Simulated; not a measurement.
Reactions of `[CH3][AlH][CH2]CCl`.

Isolated molecules relaxed with PBE0-D4/def2-TZVP; ΔE leaves out vibrations. CCSD(T)/CBS is the MP2 limit (def2-TZVPP, def2-QZVPP) plus CCSD(T) − MP2 in def2-TZVPP, frozen cores. This one scheme is used for every species, atoms too. DFT in def2-TZVPP. No spin–orbit coupling; open shells (•) take unrestricted orbitals. Spin–orbit coupling would lower the free atoms: a little for Al, C, Cl. Elements past krypton have def2 core potentials. Bonds to Ge, Sb, Te are less sure, by a few kJ/mol each and by 10 to 20 or more in all where they break to atoms, as the def2 sets lack core-valence functions. Scalar relativity is left out up to krypton. One conformer a species, not always the lowest. Close contacts that the SMILES don't draw, and that count in the energies: Cl···Al 2.50 Å in `[CH3][Al]([CH3])[CH2]Cl`; Te···Al 2.86 Å in `[CH3][AlH][CH2][TeH]`.

| reaction | r2SCAN-D4 (kJ/mol) | CCSD/CBS(def2) (kJ/mol) | CCSD(T)/CBS(def2) (kJ/mol) |
| --- | --- | --- | --- |
| `[CH3][AlH][CH2]CCl` + `Cl[SiH2][SbH2]` → `[CH3][AlH][SiH2][SbH2]` + `ClCCCl` | 113 | 121 | 115 |
| `[CH3][AlH][CH2]CCl` + `NC[SiH3]` → `[CH3][AlH][NH]C[SiH3]` + `CCCl` | -109 | -109 | -108 |
| `[CH3][AlH][CH2]CCl` + `CCC` → `CCCCCl` + `[CH3][AlH][CH3]` | -9 | -11 | -11 |
| `[CH3][AlH][CH2]CCl` + CH₃OH → `COCCCl` + `[CH3][AlH2]` | 71 | 70 | 71 |
| `[CH3][AlH][CH2]CCl` + H₂ → `[CH3][AlH2]` + `CCCl` | -21 | -30 | -24 |
| `[CH3][AlH][CH2]CCl` → Al• + 3 C• + Cl• + 8 H• | 4602 | 4529 | 4585 |
| `[CH3][AlH][CH2]CCl` → `[CH3][Al]([CH3])[CH2]Cl` | -60 | -52 | -54 |
| `[CH3][AlH][CH2]CCl` + GeH₄ → `[CH3][AlH][CH2][GeH3]` + `CCl` | -34 | -40 | -40 |
| `[CH3][AlH][CH2]CCl` + H–F → `FCCCl` + `[CH3][AlH2]` | 77 | 82 | 86 |
| `[CH3][AlH][CH2]CCl` + `CC[TeH]` → `[CH3][AlH][CH2][TeH]` + `CCCCl` | -43 | -39 | -42 |

Largest T1 diagnostic: 0.018, for Al•.

Wall times of runs on species here (2 to 15 atoms): PBE0-D4/def2-TZVPP single point (23 runs), 0.05 to 4.4 s each on 2 to 4 threads; PBE0-D4/def2-TZVP relaxation (23 runs), 0.15 to 62 s each on 2 to 4 threads; CCSD(T)/def2-QZVPP single point (8 runs), 0.15 s to 6.2 min each on 2 threads, plus one NVIDIA H100 GPU for 2 of the runs; PBE0-D4/def2-TZVP vibrational analysis (16 runs), 0.15 s to 3.7 min each on 2 to 4 threads. They ran on various AMD EPYC, Arm Neoverse and Intel Xeon processors (where recorded). Some hosts and some GPUs were shared, so the times are rough. The program was a development build.
